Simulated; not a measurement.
C2H5GeN can be A, `NC#[C][GeH3]`, or B, `[GeH3][CH]1C=N1`.

Program: an electronic-structure code. Geometries: PBE0-D4/def2-TZVP. ΔE: electronic, gas phase. CCSD(T)/CBS is the MP2 limit (def2-TZVPP, def2-QZVPP) plus CCSD(T) − MP2 in def2-TZVPP, frozen cores. DFT in def2-TZVPP. B3LYP here is the variant with VWN-RPA as its local correlation; programs differ in this. For Ge outer-core shells are correlated without core-valence functions, which leaves a few kJ/mol of doubt a bond. Scalar relativity is left out up to krypton. One conformer a species, not always the lowest.

A:

```xyz
9

N     0.2363    2.1016   -1.2866
C     0.1069    0.9668   -0.5885
C    -0.0606   -0.0620    0.0278
Ge   -0.3258   -1.6665    0.9778
H     0.3894    2.9357   -0.7404
H     0.8327    2.0500   -2.0984
H     0.3229   -1.5581    2.3667
H    -1.8271   -1.9499    1.1449
H     0.3253   -2.8176    0.1968
```

B:

```xyz
9

Ge   -1.021   -0.688   -0.476
C     0.115    0.585    0.470
C     1.562    0.531    0.450
N     1.155    1.400   -0.341
H    -2.154    0.049   -1.210
H    -0.158   -1.455   -1.491
H    -1.644   -1.678    0.525
H    -0.355    1.145    1.278
H     2.498    0.110    0.795
```

Problem. Which is lower in electronic energy at CCSD(T)/CBS, and by how much? (Estimate.)

Solution. Computed: A, by 67.7 kJ/mol.

Problem. Give E(B) − E(A) in kJ/mol with PBE-D4, ωB97M-V, r2SCAN-D4, B3LYP, B3LYP-D4, PBE0-D4, LDA (SPW92). (Best estimate.)

Solution. The calculation gave: PBE-D4 58.7, ωB97M-V 67.3, r2SCAN-D4 66.7, B3LYP 79.3, B3LYP-D4 76.1, PBE0-D4 64.0, LDA (SPW92) 67.9. None reverses the order clearly.

Problem. Does the order hold for the free energy at 298.15 K (harmonic terms from PBE0-D4)? (Estimate.)

Solution. The calculation gave: Yes: G(B) − G(A) = +70.2 kJ/mol, for one conformer each. Modes under 60 cm⁻¹, often nearly free rotors, make the harmonic entropy too high.

Largest T1 diagnostic: 0.012.

The D4 term adds −3.2 kJ/mol with B3LYP and −1.6 kJ/mol with PBE0; it sums over pairs of atoms, weighted by their polarisabilities, and B3LYP, whose exchange is more repulsive, gets the larger term. Leaving LDA and LC-ωPBE aside and taking each functional with its dispersion term where it has one, the values, not all of them listed here, spread over 31.6 kJ/mol, from revPBE-D4 to BHLYP-D4. LDA lies +7.3 kJ/mol from PBE without D4.

Wall times of runs on species here (9 atoms): revPBE-D4/def2-TZVPP single point (2 runs), 2.5 to 2.8 s each; LC-wPBE/def2-TZVPP single point (2 runs), 3.3 to 3.6 s each; B3LYP-D4/def2-TZVPP single point (2 runs), 5.5 to 6 s each; B97M-V/def2-TZVPP single point (2 runs), 11 to 14 s each; PBE0-D4/def2-TZVP relaxation (2 runs), 29 to 54 s each; PBE0-D4/def2-TZVP vibrational analysis (2 runs), 2.7 to 3 min each. They ran on 2 threads of Arm Neoverse V1. The hosts were shared, so the times are rough. The program was a development build.
